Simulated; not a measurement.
Reactions of C$_{2}$H$_{7}$FO$_{2}$Si$_{2}$, SMILES `C=C[SiH](O)[SiH](O)F`.

Program: an electronic-structure code. Geometries: PBE0-D4/def2-TZVP. ΔE: electronic, gas phase. CCSD(T)/CBS adds triple-zeta CCSD(T) − MP2 to the extrapolated MP2 energy (def2 sets, frozen cores). This one scheme is used for every species. DFT in def2-TZVPP. B3LYP here is the variant with VWN-RPA as its local correlation; programs differ in this. No spin–orbit coupling; open shells (•) take unrestricted orbitals. Each species was taken in one conformer, which may not be the lowest.

```
                                                                            reaction  CCSD(T)/CBS(def2) (kcal/mol)
                                `C=C[Si@@H](O)[Si@@H](O)F` → `C=C[SiH2]O` + `O[Si]F`                          28.6
`C=C[Si@@H](O)[Si@@H](O)F` + `N[Si](O)(F)F` → `O[SiH](F)N[Si](O)(F)F` + `C=C[SiH2]O`                             ?
        `C=C[Si@@H](O)[Si@@H](O)F` + `O[SiH2]O` → `C=C[SiH](O)O[SiH2]O` + `O[SiH2]F`                         -36.7
                              `C=C[Si@@H](O)[Si@@H](O)F` → `O[SiH]F`• + `C=C[SiH]O`•                             ?
  `C=C[Si@@H](O)[Si@@H](O)F` + `FC(F)=CCl` → `O[Si@H](Cl)[Si@@H](O)F` + `C=CC=C(F)F`                         -42.2
                         `C=C[Si@@H](O)[Si@@H](O)F` + H₂ → `C=C[SiH2]O` + `O[SiH2]F`                          -8.6
                     `C=C[Si@@H](O)[Si@@H](O)F` + HCl → `C=C[SiH](O)Cl` + `O[SiH2]F`                         -31.7
     `C=C[Si@@H](O)[Si@@H](O)F` + `[OH][AlH2]` → `C=C[O][AlH2]` + `O[SiH2][SiH](O)F`                          17.0
                   `C=C[Si@@H](O)[Si@@H](O)F` + CH₃OH → `CO[SiH](O)F` + `C=C[SiH2]O`                             ?
                `C=C[Si@@H](O)[Si@@H](O)F` + `BNC` → `BN(C)C=C` + `O[SiH2][SiH](O)F`                           8.0
```

Question: Fill in the missing values. (Estimate.)

Answer: The calculation gave: `C=C[Si@@H](O)[Si@@H](O)F` + `N[Si](O)(F)F` → `O[SiH](F)N[Si](O)(F)F` + `C=C[SiH2]O`: -24.4 kcal/mol; `C=C[Si@@H](O)[Si@@H](O)F` → `O[SiH]F`• + `C=C[SiH]O`•: +80.9 kcal/mol; `C=C[Si@@H](O)[Si@@H](O)F` + CH₃OH → `CO[SiH](O)F` + `C=C[SiH2]O`: -33.5 kcal/mol.

Largest T1 diagnostic: 0.027, for `C=C[SiH]O`•, so its coupled-cluster energy is less sure.

Wall times of runs on species here (2 to 15 atoms): PBE0-D4/def2-TZVPP single point (23 runs), 0.05 to 6.5 s each on 2 to 4 threads, plus one NVIDIA H100 GPU for 3 of the runs; PBE0-D4/def2-TZVP relaxation (23 runs), 0.15 to 77 s each on 2 to 4 threads, plus one NVIDIA H100 GPU for 3 of the runs; CCSD(T)/def2-TZVPP single point (23 runs), 0.1 s to 6.8 min each on 2 to 4 threads, plus one NVIDIA H100 GPU for 3 of the runs; PBE0-D4/def2-TZVP vibrational analysis (20 runs), 0.15 s to 4 min each on 2 to 4 threads. They ran on various AMD EPYC, Arm Neoverse and Intel Xeon processors (where recorded). Some hosts and some GPUs were shared with other jobs. The program was a development build.
